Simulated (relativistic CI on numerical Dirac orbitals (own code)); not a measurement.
**Calculated levels, Fl CXIV**

Method of calculation: Dirac equation for one electron, model QED (radiative potential, 1s self-energy scaled to tabulated hydrogen-like ionisation energies) (own radial code, finite nucleus).

Configurations in the expansion: 1s, 2s, 2p, 3s, 3p, 3d, 4s, 4p, 4d, 4f, 5s, 5p, 5d, 5f, 5g, 6s, 6p, 6d. Levels of other configurations are missing.

The lowest level is 1s 2S_1/2, with 100 % of that term; Hund's rules for 1s give 2S with J = 1/2, in agreement.

```
No.  Configuration  Term    J  E (eV)    %  Landé g
  1             1s    2S  1/2       0  100    1.422
  2             2p   2P°  1/2  164448  100    0.509
  3             2s    2S  1/2  164923  100    1.847
  4             2p   2P°  3/2  178436  100    1.238
  5             3p   2P°  1/2  199653  100    0.601
  6             3s    2S  1/2  199790  100    1.937
  7             3d    2D  3/2  203810  100    0.756
  8             3p   2P°  3/2  203818  100    1.290
  9             3d    2D  5/2  204670  100    1.160
 10             4p   2P°  1/2  211288  100    0.631
 11             4s    2S  1/2  211342  100    1.967
 12             4d    2D  3/2  212998  100    0.775
 13             4p   2P°  3/2  213001  100    1.310
 14             4f   2F°  5/2  213365  100    0.834
 15             4d    2D  5/2  213366  100    1.178
 16             4f   2F°  7/2  213534  100    1.121
 17             5p   2P°  1/2  216403  100    0.644
 18             5s    2S  1/2  216430  100    1.981
 19             5d    2D  3/2  217259  100    0.784
 20             5p   2P°  3/2  217261  100    1.319
 21             5f   2F°  5/2  217447  100    0.842
 22             5d    2D  5/2  217448  100    1.186
 23             5g    2G  7/2  217534  100    0.874
 24             5f   2F°  7/2  217534  100    1.129
 25             5g    2G  9/2  217585  100    1.097
 26             6p   2P°  1/2  219078  100    0.651
 27             6s    2S  1/2  219093  100    1.988
 28             6d    2D  3/2  219564  100    0.789
 29             6p   2P°  3/2  219565  100    1.323
 30             6d    2D  5/2  219673  100    1.190
```

Energies count from the lowest computed level; ° marks odd parity.

A run of the calculation behind this took 1.2 s on one thread (processor not recorded).
